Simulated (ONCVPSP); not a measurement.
**Cutoff test, fermium, ONCV**

fermium, optimised norm-conserving Vanderbilt (ONCV), made with ONCVPSP 4.0.1 (LDA (Perdew-Zunger), scalar-relativistic). Core [Xe] 4f14 5d10, reference 5f12 6s2 6p6 7s2. Waves: 6s+7s: rc 2.25 bohr, ncon 5, nbas 8, qcut 6.4 1/bohr, 2 projectors; 6p: rc 2.60 bohr, ncon 4, nbas 8, qcut 4.7 1/bohr, 1 projector; d scattering state at 0.03 Ha: rc 2.00 bohr, ncon 4, nbas 9, qcut 4 1/bohr, 2 projectors, debl 0.8 Ha; 5f: rc 0.95 bohr, ncon 4, nbas 9, qcut 10.8 1/bohr, 2 projectors, debl 2.8 Ha. Local part: polynomial inside 0.85 bohr (lpopt 5, dvloc0 0 Ha). Core correction: polynomial model core, fcfact 0.25.

In the d channel the program set the typed energies aside and used 0.050, 0.850 Ha.

Problem. For each optimised wave give the share of its norm inside rc, the residual kinetic energy above qcut (Ha) and the cutoffs (Ha) for errors of 10, 1, 0.1 and 0.01 mHa per electron.

Solution.

```json
{"wave": "6s", "norm inside rc": "0.982", "residual KE": "2.4e-06", "10 mHa": "11.1", "1 mHa": "14.6", "0.1 mHa": "17.1", "0.01 mHa": "19.4"}
{"wave": "7s", "norm inside rc": "0.095", "residual KE": "1.7e-06", "10 mHa": "8.3", "1 mHa": "13.0", "0.1 mHa": "16.2", "0.01 mHa": "18.8"}
{"wave": "6p", "norm inside rc": "0.945", "residual KE": "1.6e-07", "10 mHa": "5.2", "1 mHa": "6.9", "0.1 mHa": "8.2", "0.01 mHa": "9.3"}
{"wave": "d projector 1", "norm inside rc": "0.301", "residual KE": "1.1e-04", "10 mHa": "4.7", "1 mHa": "6.4", "0.1 mHa": "8.6", "0.01 mHa": "51.4"}
{"wave": "d projector 2", "norm inside rc": "0.207", "residual KE": "2.3e-04", "10 mHa": "5.1", "1 mHa": "6.9", "0.1 mHa": "10.9", "0.01 mHa": "71.2"}
{"wave": "5f", "norm inside rc": "0.445", "residual KE": "2.5e-02", "10 mHa": "83.1", "1 mHa": "345.5", "0.1 mHa": "399.0", "0.01 mHa": "554.7"}
{"wave": "f projector 2", "norm inside rc": "0.118", "residual KE": "1.6e-02", "10 mHa": "61.1", "1 mHa": "110.1", "0.1 mHa": "396.2", "0.01 mHa": "497.0"}
```

The occupied waves need 346 Ha and 399 Ha for 1 and 0.1 mHa. Note: ghosts flagged at negative energy: s at -589.9 eV, p at -304.3 eV, d at -47.6 eV; GHOST(+) flags only above 600 eV. A true bound ghost makes a file unfit for plane-wave use.

Timing: the ONCVPSP run behind this took 7.6 s of wall time on one thread (processor not recorded).
